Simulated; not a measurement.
Results of a calculation; reference values are marked as such.
Exchange energies: the exact (Fock) value of the Kohn-Sham orbitals and density-functional approximations, as 100 (|E| - |E exact|)/|E exact|, negative where the magnitude is too small. Species: Ca2+ [Ar]; Ar [Ar]; Li2+ 1s1; Pa29+ [Kr] 4d10 4f14 5s2. Level of theory: non-relativistic Kohn-Sham, PBE, spin-polarised, spherical densities, point nucleus (a radial shooting solver on a logarithmic mesh with Libxc functionals). Every spin shell is full or empty, so the densities are truly spherical. Functionals are evaluated on that one density, not self-consistently.

[
 {"functional": "exact (hartree)", "Ca2+": "-34.9360", "Ar": "-30.1460", "Li2+": "-0.931374", "Pa29+": "-394.491"},
 {"functional": "LDA", "Ca2+": "-7.44", "Ar": "-7.61", "Li2+": "-14.16", "Pa29+": "-3.88"},
 {"functional": "PBEsol", "Ca2+": "-3.32", "Ar": "-3.37", "Li2+": "-6.22", "Pa29+": "-1.84"},
 {"functional": "PW91", "Ca2+": "-0.14", "Ar": "-0.12", "Li2+": "-1.65", "Pa29+": "-0.03"},
 {"functional": "PW86", "Ca2+": "+0.35", "Ar": "+0.43", "Li2+": "-0.20", "Pa29+": "-0.45"},
 {"functional": "WC", "Ca2+": "-1.49", "Ar": "-1.51", "Li2+": "-3.92", "Pa29+": "-0.70"},
 {"functional": "B86b", "Ca2+": "+0.03", "Ar": "+0.06", "Li2+": "-1.00", "Pa29+": "-0.06"},
 {"functional": "G96", "Ca2+": "+0.10", "Ar": "+0.08", "Li2+": "-0.31", "Pa29+": "+0.41"},
 {"functional": "EV93", "Ca2+": "+0.83", "Ar": "+0.97", "Li2+": "+3.89", "Pa29+": "-0.43"},
 {"functional": "APBE", "Ca2+": "+0.50", "Ar": "+0.55", "Li2+": "-0.40", "Pa29+": "+0.18"},
 {"functional": "TPSS", "Ca2+": "+0.13", "Ar": "+0.17", "Li2+": "+0.07", "Pa29+": "-0.50"},
 {"functional": "r2SCAN", "Ca2+": "+0.01", "Ar": "+0.03", "Li2+": "+0.07", "Pa29+": "-0.27"},
 {"functional": "MS2", "Ca2+": "-0.01", "Ar": "+0.04", "Li2+": "+0.10", "Pa29+": "-0.74"}
]

Run times: 4 timed runs behind this took 0.06 to 0.24 s of wall time each, on one thread (processor not recorded).
